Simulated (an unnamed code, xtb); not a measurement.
# CH10N2Si3: 4 structures ranked

4 gas-phase structures of CH10N2Si3, from a drawn sample of its isomers (lower ones may exist). Each was relaxed with GFN2-xTB; where two conformers were screened, the lower at r2SCAN-D4/def2-SVP is listed:

A. `[H]/N=C\[SiH2]N([SiH3])[SiH3]`, a singlet
B. `N[Si@H]1N[SiH2]C[SiH2]1`, a singlet
C. `C=N[SiH2]N([SiH3])[SiH3]`, a singlet
D. `[SiH3]C[SiH]1N[SiH2]N1`, a singlet

Task: Estimate their order in r2SCAN-D4/def2-SVP energy at these geometries, lowest first.

Result: Calculated order at r2SCAN-D4/def2-SVP: B (0.0), D (12.5), C (154.2), A (195.0) kJ/mol. CCSD(T)/def2-SVP + ΔMP2/def2-TZVPP after further relaxation puts D lowest instead.

Energies above the lowest of each column, in kJ/mol; the last columns are at PBE-D3(BJ)/def2-SVP geometries and were run for some of them only (a dash: not run or not comparable):

```json
{"structure": "B", "GFN2-xTB": "44.0", "HF/STO-3G": "0.0", "r2SCAN-D4/def2-SVP": "0.0", "PBE-D3(BJ)/def2-SVP": "0.0", "CCSD(T)/def2-SVP + ΔMP2/def2-TZVPP": "6.5"}
{"structure": "D", "GFN2-xTB": "2.1", "HF/STO-3G": "56.3", "r2SCAN-D4/def2-SVP": "12.5", "PBE-D3(BJ)/def2-SVP": "17.6", "CCSD(T)/def2-SVP + ΔMP2/def2-TZVPP": "0.0"}
{"structure": "C", "GFN2-xTB": "0.0", "HF/STO-3G": "202.4", "r2SCAN-D4/def2-SVP": "154.2", "PBE-D3(BJ)/def2-SVP": "150.4", "CCSD(T)/def2-SVP + ΔMP2/def2-TZVPP": "136.6"}
{"structure": "A", "GFN2-xTB": "83.4", "HF/STO-3G": "237.5", "r2SCAN-D4/def2-SVP": "195.0", "PBE-D3(BJ)/def2-SVP": "–", "CCSD(T)/def2-SVP + ΔMP2/def2-TZVPP": "–"}
```

CCSD(T)/def2-SVP + ΔMP2/def2-TZVPP puts D lowest of those it was run on; GFN2-xTB picks C, HF/STO-3G picks B, r2SCAN-D4/def2-SVP picks B, PBE-D3(BJ)/def2-SVP picks B. CCSD(T)/def2-SVP + ΔMP2/def2-TZVPP orders those it was run on as D (0.0), B (6.5), C (136.6) kJ/mol. Flexible structures stand in one conformer each, not always the lowest. Frequencies (GFN2-xTB) were run for B, C, D alone. The ΔMP2 step shifts differences by up to 31.5 kJ/mol, which makes them less sure. ΔMP2 is the change of the MP2 energy from the smaller to the larger basis.

Over these structures GFN2-xTB departs from r2SCAN-D4/def2-SVP by 74.8 kJ/mol on average once a common shift is removed. The r2SCAN-D4/def2-SVP energy: about 2.2 s on a shared host (unnamed code, xtb 6.7.1).

Hardware used for the timed runs behind this: 4 threads of Arm Neoverse V1. The machines were shared with other jobs. The unnamed code was a development build.
